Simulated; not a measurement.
Fm18+, 82 electrons, occupied as [Hg] 5f2 (the NIST ground configuration).

Method: Dirac Kohn-Sham, LB94 model potential, spin-unpolarised, spherical densities, finite nucleus; open shells fill j = l - 1/2 first; Fermi nuclear charge, rms radius 5.89 fm (estimated from 0.836 A^(1/3) + 0.57 fm); computed with a radial shooting solver on a logarithmic mesh with Libxc functionals.

Energy parts (hartree):
| part | energy |
|---|---|
| kinetic | 44910.7292 |
| electron-nucleus | -90776.5612 |
| Hartree | 11631.0795 |
(The LB94 potential has no energy functional, so no total or exchange-correlation energy is given.)

Orbitals (lengths in bohr, moments of r in powers of bohr; <r^-3> diverges for s and p1/2; r(90%) holds 90 % of the orbital's charge):
| orbital | occ. | eigenvalue (hartree) | <r> | <r^2> | <r^-3> | r(90%) | small-component weight |
|---|---|---|---|---|---|---|---|
| 1s1/2 | 2 | -5253.644 | 0.01199 | 0.0002046 | - | 0.0224 | 1.55e-01 |
| 2s1/2 | 2 | -1026.460 | 0.04940 | 0.002967 | - | 0.0787 | 3.73e-02 |
| 2p1/2 | 2 | -995.5093 | 0.03940 | 0.001995 | - | 0.0675 | 3.76e-02 |
| 2p3/2 | 4 | -779.1455 | 0.05080 | 0.003149 | 48310 | 0.0827 | 3.06e-02 |
| 3s1/2 | 2 | -277.0380 | 0.1292 | 0.01928 | - | 0.191 | 1.29e-02 |
| 3p1/2 | 2 | -262.3479 | 0.1206 | 0.01711 | - | 0.183 | 1.30e-02 |
| 3p3/2 | 4 | -211.4447 | 0.1409 | 0.02310 | 12440 | 0.211 | 1.09e-02 |
| 3d3/2 | 4 | -188.0131 | 0.1209 | 0.01715 | 2235 | 0.188 | 1.08e-02 |
| 3d5/2 | 6 | -178.2283 | 0.1267 | 0.01872 | 1628 | 0.195 | 1.03e-02 |
| 4s1/2 | 2 | -84.52683 | 0.2789 | 0.08794 | - | 0.399 | 4.85e-03 |
| 4p1/2 | 2 | -77.64867 | 0.2754 | 0.08652 | - | 0.399 | 4.77e-03 |
| 4p3/2 | 4 | -63.84930 | 0.3140 | 0.1119 | 3426 | 0.452 | 3.96e-03 |
| 4d3/2 | 4 | -52.87006 | 0.3074 | 0.1087 | 591.6 | 0.454 | 3.76e-03 |
| 4d5/2 | 6 | -50.41093 | 0.3183 | 0.1164 | 417.8 | 0.469 | 3.57e-03 |
| 4f5/2 | 6 | -35.99693 | 0.3000 | 0.1044 | 109.4 | 0.460 | 3.25e-03 |
| 4f7/2 | 8 | -35.30631 | 0.3052 | 0.1079 | 101.1 | 0.467 | 3.17e-03 |
| 5s1/2 | 2 | -30.19112 | 0.5582 | 0.3484 | - | 0.786 | 1.76e-03 |
| 5p1/2 | 2 | -27.29846 | 0.5720 | 0.3673 | - | 0.811 | 1.67e-03 |
| 5p3/2 | 4 | -23.49404 | 0.6463 | 0.4675 | 945.1 | 0.912 | 1.37e-03 |
| 5d3/2 | 4 | -19.13809 | 0.6889 | 0.5350 | 147.3 | 0.986 | 1.19e-03 |
| 5d5/2 | 6 | -18.53479 | 0.7104 | 0.5682 | 103.2 | 1.02 | 1.13e-03 |
| 6s1/2 | 2 | -14.44855 | 1.043 | 1.204 | - | 1.44 | 6.73e-04 |
| 5f5/2 | 2 | -13.40437 | 0.8065 | 0.7401 | 21.19 | 1.18 | 8.49e-04 |
| 5f7/2 | 0 | -13.27300 | 0.8166 | 0.7582 | 19.59 | 1.19 | 8.31e-04 |

The highest occupied level is 5f5/2 at -364.75 eV. The density falls to 0.001 e/bohr^3 at r = 2.01 bohr. The electron density at the nucleus is 1.22e+07 e/bohr^3. For comparison, the ionisation energy in NIST's Atomic Spectra Database is 377 eV (theoretical). In exact Kohn-Sham theory the highest level is minus the ionisation energy, but local and semilocal functionals leave it too shallow, through self-interaction and a potential that decays too fast; potentials with the right tail come closer. Summed over all electrons, <r^2> = 16.53 bohr^2, which gives a Langevin (diamagnetic) susceptibility term of -13.1 x 10^-6 cm^3/mol.

Beside tabulated values, note that spin-unpolarised runs miss the spin-polarisation part of the exchange energy of open shells.

Cost: the run behind this took 0.16 s (wall time) on one thread (processor not recorded).
